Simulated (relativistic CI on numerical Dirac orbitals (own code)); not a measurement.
## Line list: Electric-dipole lines, Bh LXXXVIII

Method of calculation: Dirac-Coulomb-Breit CI, KLI orbitals optimised for each configuration, model QED (radiative potential, 1s self-energy scaled to tabulated hydrogen-like ionisation energies), unscaled Slater integrals (own radial code, finite nucleus).

Configuration list (outside the closed core [Ne]): 3s2 3p6 3d2, 3s2 3p5 3d3, 3s 3p6 3d3, 3s2 3p6 3d 4s, 3s2 3p6 3d 4p, 3s2 3p6 3d 4d, 3s2 3p5 3d2 4s, 3s2 3p6 3d 4f, 3s2 3p5 3d2 4p, 3s2 3p6 4s2, 3s2 3p6 4s 4p, 3p6 3d4, 3p5 3d5, 3p5 3d4 4s. Double excitations out of closed p, d and f shells are left out; levels of such configurations are missing from the list, as are those of other unlisted configurations, and high levels can miss mixing partners. These lack a partner that the ground configuration has and come out too high: 3s2 3p5 3d2 4p.

```csv
λ vac (nm),Lower,Upper,A (s⁻¹),E lower (Ry),E upper (Ry)
0.24056,3s2 3p6 3d2 3F_2 [1],3s2 3p5 3d2 4s 3G°_3 [171],2.19e+14,0.000,378.810
0.24056,3s2 3p6 3d2 3F_3 [3],3s2 3p5 3d2 4s 3F°_3 [191],1.36e+14,30.396,409.199
0.24066,3s2 3p6 3d2 3F_2 [1],3s2 3p5 3d2 4s 3F°_2 [170],1.96e+14,0.000,378.651
0.24077,3s2 3p6 3d2 3F_3 [3],3s2 3p5 3d2 4s 3G°_4 [190],1.73e+14,30.396,408.872
0.24117,3s2 3p6 3d2 1G_4 [5],3s2 3p5 3d2 4s 1H°_5 [197],1.64e+14,31.971,409.827
0.44849,3s2 3p6 3d2 3F_2 [1],3s2 3p5 3d3 3D°_1 [83],1.33e+14,0.000,203.186
0.44981,3s2 3p6 3d2 3F_3 [3],3s2 3p5 3d3 1G°_4 [94],3.18e+13,30.396,232.985
0.45086,3s2 3p6 3d2 3F_3 [3],3s2 3p5 3d3 3F°_3 [93],5.29e+13,30.396,232.512
0.45123,3s2 3p6 3d2 3P_2 [4],3s2 3p5 3d3 3S°_1 [95],1.14e+14,31.639,233.589
0.45125,3s2 3p6 3d2 1G_4 [5],3s2 3p5 3d3 1F°_3 [97],1.03e+14,31.971,233.913
0.45244,3s2 3p6 3d2 3P_1 [6],3s2 3p5 3d3 3D°_2 [96],8.38e+13,32.391,233.801
0.45264,3s2 3p6 3d2 3F_3 [3],3s2 3p5 3d3 3D°_2 [92],9.99e+13,30.396,231.719
0.45334,3s2 3p6 3d2 1G_4 [5],3s2 3p5 3d3 1G°_4 [94],1.19e+14,31.971,232.985
0.45365,3s2 3p6 3d2 3P_2 [4],3s2 3p5 3d3 3F°_3 [93],5.88e+13,31.639,232.512
0.45381,3s2 3p6 3d2 3F_4 [11],3s2 3p5 3d3 3D°_3 [122],6.77e+13,61.706,262.507
0.45480,3s2 3p6 3d2 3F_4 [11],3s2 3p5 3d3 3G°_5 [121],9.21e+13,61.706,262.073
0.45488,3s2 3p6 3d2 3F_4 [11],3s2 3p5 3d3 3F°_4 [120],9.19e+13,61.706,262.036
0.45891,3s2 3p6 3d2 3F_2 [1],3s2 3p5 3d3 3F°_2 [82],7.51e+13,0.000,198.572
0.46753,3s2 3p5 3d3 3H°_6 [16],3s 3p6 3d3 3G_5 [110],1.02e+14,63.555,258.466
0.46755,3s2 3p5 3d3 3I°_7 [40],3s 3p6 3d3 3H_6 [134],9.94e+13,94.243,289.146
0.46898,3s2 3p5 3d3 3F°_3 [9],3s 3p6 3d3 3D_2 [91],1.19e+14,34.247,228.555
0.46901,3s2 3p5 3d3 3G°_5 [18],3s 3p6 3d3 3G_4 [107],7.94e+13,63.744,258.042
0.46961,3s2 3p5 3d3 5G°_4 [14],3s 3p6 3d3 5F_3 [100],9.06e+13,62.934,256.981
1.3074,3s2 3p6 3d2 1G_4 [5],3s2 3p5 3d3 1F°_3 [67],7.73e+12,31.971,101.671
1.3077,3s2 3p6 3d2 3F_4 [11],3s2 3p5 3d3 3D°_3 [79],8.17e+12,61.706,131.388
1.3145,3s2 3p6 3d2 3F_3 [3],3s2 3p5 3d3 3D°_2 [59],6.38e+12,30.396,99.721
1.3194,3s2 3p6 3d2 3F_2 [1],3s2 3p5 3d3 3F°_2 [33],6.48e+12,0.000,69.069
1.3235,3s2 3p6 3d2 1G_4 [5],3s2 3p5 3d3 1G°_4 [65],8.06e+12,31.971,100.823
1.3253,3s2 3p6 3d2 3F_2 [1],3s2 3p5 3d3 3G°_3 [31],6.78e+12,0.000,68.760
1.3389,3s2 3p6 3d2 3F_4 [11],3s2 3p5 3d3 3F°_4 [77],6.94e+12,61.706,129.769
```

Terms are leading LS components. Brackets give the number of a level in order of energy, since labels repeat. The list gives strong lines, with weight on those to low levels, without lines whose two gauges differ by over a factor of 2.5, among the lowest 200 of 1170 levels, so that lines to higher ones, which can be the strongest, are missing. Levels whose partners in the same complex of configurations lie outside the list can be far off, and so can their lines. Rates are taken at the computed energies, electric ones in the length gauge.

At this charge energies of transitions that change n are usually good to better than 1 %, and those within a shell (Δn = 0) to a few per cent.

LS names give the leading component of a level, which can be under half, so a name can repeat, a term be missing and a line seem to break the LS rules.

Time and hardware: the calculation behind this took 1.4 s on one thread of Arm Neoverse N1. The host was shared with other jobs.
